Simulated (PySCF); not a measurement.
Intended: Br3Sb (SMILES [Br][Sb]([Br])[Br]), singlet, geometry from GFN2-xTB (all electrons, no relativity), HF/STO-3G in PySCF.

Here is a job for PySCF.
```python
from pyscf import gto, scf

mol = gto.M(
    atom='''
Sb   -0.00782318   -0.02011423    1.67271215
Br    1.01064643   -3.99797889   -0.85594406
Br    2.97135264    2.88535014   -0.76400248
Br   -3.97059956    1.14193806   -0.81743401
''',
    basis='sto-3g',
    charge=0,
    spin=0,
    verbose=4,
)

mf = scf.RHF(mol)
mf.kernel()
mf.analyze()
```

What the program printed (banner, timings and long lists left out):

```
MO #45  energy= -3.54797259091566  occ= 2
MO #46  energy= -2.44980267744603  occ= 2
MO #47  energy= -2.44980267626667  occ= 2
MO #48  energy= -2.4498026760523   occ= 2
MO #49  energy= -2.44316048655928  occ= 2
MO #50  energy= -2.44316048540365  occ= 2
MO #51  energy= -2.44316048508214  occ= 2
MO #52  energy= -2.44291581606666  occ= 2
MO #53  energy= -2.44291581489568  occ= 2
MO #54  energy= -2.44291581468393  occ= 2
MO #55  energy= -2.42257600959847  occ= 2
MO #56  energy= -2.42257600843404  occ= 2
MO #57  energy= -2.42257600821469  occ= 2
MO #58  energy= -2.42257361110365  occ= 2
MO #59  energy= -2.42257360993932  occ= 2
MO #60  energy= -2.42257360971751  occ= 2
MO #61  energy= -0.925632853965765 occ= 2
MO #62  energy= -0.925630893580537 occ= 2
MO #63  energy= -0.925630892999457 occ= 2
MO #64  energy= -0.694575232825064 occ= 2
MO #65  energy= -0.694575232775182 occ= 2
MO #66  energy= -0.69449996644304  occ= 2
MO #67  energy= -0.694499966440051 occ= 2
MO #68  energy= -0.694471794263678 occ= 2
MO #69  energy= -0.448100791779596 occ= 2
MO #70  energy= -0.448098451288036 occ= 2
MO #71  energy= -0.448098450781371 occ= 2
MO #72  energy= -0.443404046001221 occ= 2
MO #73  energy= -0.443389285614682 occ= 2
MO #74  energy= -0.443389284992436 occ= 2
MO #75  energy= -0.188355923630587 occ= 2
MO #76  energy= -0.188355923160028 occ= 2
MO #77  energy= -0.188353997086764 occ= 2
MO #78  energy= -0.129627607406654 occ= 2
MO #79  energy= 0.234229529949536  occ= 0
MO #80  energy= 0.23422952996578   occ= 0
MO #81  energy= 0.235635486902513  occ= 0
 ** Mulliken pop on meta-lowdin orthogonal AOs  **
 ** Mulliken pop  **
 ** Mulliken atomic charges  **
charge of    0Sb =      2.99982
charge of    1Br =     -0.99994
charge of    2Br =     -0.99994
charge of    3Br =     -0.99994
Dipole moment(X, Y, Z, Debye): -0.16939, -0.43552, 36.21774
```

### Question
Diagnose this run.

### Answer
Coordinates in bohr were typed where the program reads ångström. The run doesn't converge: `SCF not converged.`. Mend: convert the coordinates to ångström or declare the unit.
```diff
     atom='''
-Sb   -0.00782318   -0.02011423    1.67271215
-Br    1.01064643   -3.99797889   -0.85594406
-Br    2.97135264    2.88535014   -0.76400248
-Br   -3.97059956    1.14193806   -0.81743401
+Sb   -0.004140   -0.010644    0.885161
+Br    0.534811   -2.115639   -0.452946
+Br    1.572372    1.526862   -0.404293
+Br   -2.101151    0.604288   -0.432567
 ''',
```
The mended run converges to -13885.50488 Eh.
